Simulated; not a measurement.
Other settings, tried on Ni(1,3-C5H3Me2)2 (C14H18Ni).

```yaml
crystal:
  periodic: [false, false, false]
  atoms:
    - {symbol: C, position_ang: [2.298587, -1.052898, 1.819945]}
    - {symbol: C, position_ang: [0.958723, -0.380641, 1.794773]}
    - {symbol: C, position_ang: [-0.324300, -1.028415, 1.816664]}
    - {symbol: C, position_ang: [-1.358659, -0.029632, 1.826560]}
    - {symbol: C, position_ang: [-2.836189, -0.277088, 1.879864]}
    - {symbol: C, position_ang: [-0.705171, 1.250003, 1.804482]}
    - {symbol: C, position_ang: [0.712250, 1.035962, 1.784094]}
    - {symbol: C, position_ang: [1.040268, -2.308079, -1.816696]}
    - {symbol: C, position_ang: [0.376824, -0.963794, -1.793569]}
    - {symbol: C, position_ang: [1.033090, 0.314884, -1.815672]}
    - {symbol: C, position_ang: [0.041208, 1.355828, -1.827885]}
    - {symbol: C, position_ang: [0.298555, 2.831655, -1.881786]}
    - {symbol: C, position_ang: [-1.242770, 0.710844, -1.807059]}
    - {symbol: C, position_ang: [-1.038129, -0.707959, -1.785097]}
    - {symbol: Ni, position_ang: [-0.162090, 0.162741, -0.000277]}
    - {symbol: H, position_ang: [3.065189, -0.452011, 1.288985]}
    - {symbol: H, position_ang: [2.658384, -1.199890, 2.861686]}
    - {symbol: H, position_ang: [2.261166, -2.053347, 1.342547]}
    - {symbol: H, position_ang: [-0.488572, -2.114714, 1.818054]}
    - {symbol: H, position_ang: [-3.197868, -0.359694, 2.928250]}
    - {symbol: H, position_ang: [-3.402410, 0.546850, 1.400947]}
    - {symbol: H, position_ang: [-3.108688, -1.219943, 1.364145]}
    - {symbol: H, position_ang: [-1.212185, 2.223799, 1.792216]}
    - {symbol: H, position_ang: [1.483871, 1.816536, 1.756226]}
    - {symbol: H, position_ang: [0.433442, -3.070362, -1.286275]}
    - {symbol: H, position_ang: [1.186652, -2.669502, -2.857960]}
    - {symbol: H, position_ang: [2.040151, -2.276972, -1.337668]}
    - {symbol: H, position_ang: [2.120458, 0.471940, -1.815472]}
    - {symbol: H, position_ang: [0.385887, 3.192049, -2.930228]}
    - {symbol: H, position_ang: [-0.522663, 3.403627, -1.405027]}
    - {symbol: H, position_ang: [1.242048, 3.098276, -1.364198]}
    - {symbol: H, position_ang: [-2.213217, 1.224283, -1.796781]}
    - {symbol: H, position_ang: [-1.823840, -1.474364, -1.757822]}
basis:
  gaussian: {orbitals: def2-SVPD, fitting: {mean_field: def2-universal-jkfit}}
magnetization: {spin_polarized: true, initial_magnetization: 4}
hamiltonian: {xc: {name: CAM-B3LYP}}
scf: {omitted_lower_state_checks: [starts]}
```

```sh
$ dft run in.yaml --threads 2 --pin off --events-out ev --progress --plain --max-ram 22528MiB --backend cuda --devices 0, --max-vram 18GiB
```

It prints (some lines left out):

```
Functional definition: CAM-B3LYP
1638 factors; integrals over basis functions are off by at most 2.3e-1 eV
1638 factors; integrals over basis functions are off by at most 3.0e-6 eV
mean field evaluation 1: about -55808.7650 eV, gradient 6.8e1 eV
mean field evaluation 2: about -55027.7147 eV, gradient 3.2e2 eV
mean field evaluation 4: about -55815.6932 eV, gradient 6.3e1 eV
mean field evaluation 8: about -55828.3826 eV, gradient 2.6e0 eV
mean field evaluation 16: about -55828.4413 eV, gradient 1.9e-1 eV
mean field evaluation 32: about -55828.9049 eV, gradient 3.1e-5 eV
mean field -55828.90493841 eV, -2051.6744142956 hartree, gradient 4.2e-6 eV, S^2 6.019216; 0 other end points of the search recorded, 0 dependent functions left out
reference -55828.90517402 eV, -2051.6744229540 hartree; 67, 63 occupied and 391, 395 virtual orbitals, 1638 factors
Total energy: -55828.90517402 eV, -2051.6744229540 hartree
Checks for a lower state left out: starts
```

Run time 20 s (2 threads of AMD EPYC 7R13 on a shared host and a share (18 GiB) of an NVIDIA H100 80GB HBM3), peak host memory 1 GiB.
